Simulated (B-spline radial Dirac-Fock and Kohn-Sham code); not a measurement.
Subshell photoionisation cross sections of Bk⁵⁺ against photon energy

System: the Bk⁵⁺ ion, configuration 1s2 2s2 2p6 3s2 3p6 3d10 4s2 4p6 4d10 4f14 5s2 5p6 5d10 5f6 6s2 6p6.

These are calculated numbers from a radial B-spline solver; the model is independent-particle photoionisation in a Dirac-Hartree-Slater potential with a Latter tail, all multipoles, thresholds from Dirac-Fock ΔSCF. Values are in kb; a dash marks an energy below the computed threshold.

| hν (eV) | 1s | 4f7/2 | 5s | 5p3/2 | 5d5/2 |
| --- | --- | --- | --- | --- | --- |
| 244 | – | – | – | – | 248 |
| 312 | – | – | – | – | 163 |
| 335 | – | – | – | 241 | 161 |
| 411 | – | – | – | 189 | 166 |
| 1130 | – | 977 | 16.2 | 55.6 | 87.8 |
| 1360 | – | 629 | 12.6 | 42.5 | 67.9 |
| 2410 | – | 126 | 5.48 | 17.0 | 25.6 |
| 2810 | – | 77.8 | 4.33 | 13.1 | 18.9 |
| 3130 | – | 55.0 | 3.64 | 10.9 | 15.1 |
| 6050 | – | 5.53 | 1.22 | 3.17 | 3.25 |
| 11000 | – | 0.547 | 0.423 | 0.898 | 0.625 |
| 14500 | – | 0.176 | 0.253 | 0.478 | 0.271 |
| 16600 | – | 0.0999 | 0.195 | 0.347 | 0.177 |
| 32400 | – | 0.00543 | 0.0511 | 0.0640 | 0.0189 |
| 42300 | – | 0.00164 | 0.0291 | 0.0311 | 0.00737 |
| 62900 | – | 0.000270 | 0.0122 | 0.0102 | 0.00173 |
| 70900 | – | 0.000156 | 0.00934 | 0.00721 | 0.00111 |
| 92900 | – | 4.58e-05 | 0.00504 | 0.00326 | 0.000406 |
| 101000 | – | 3.14e-05 | 0.00415 | 0.00254 | 0.000297 |
| 107000 | – | 2.42e-05 | 0.00363 | 0.00214 | 0.000240 |
| 125000 | – | 1.21e-05 | 0.00252 | 0.00134 | 0.000134 |

At 125000 eV the multipoles beyond E1 give 75.9 % of 4f7/2, 13.5 % of 5s, 37.3 % of 5p3/2, 60.4 % of 5d5/2.

Run: 9.1 s of CPU time on 1 thread of Neoverse-V1 (shared host), peak memory 0.44 GiB.
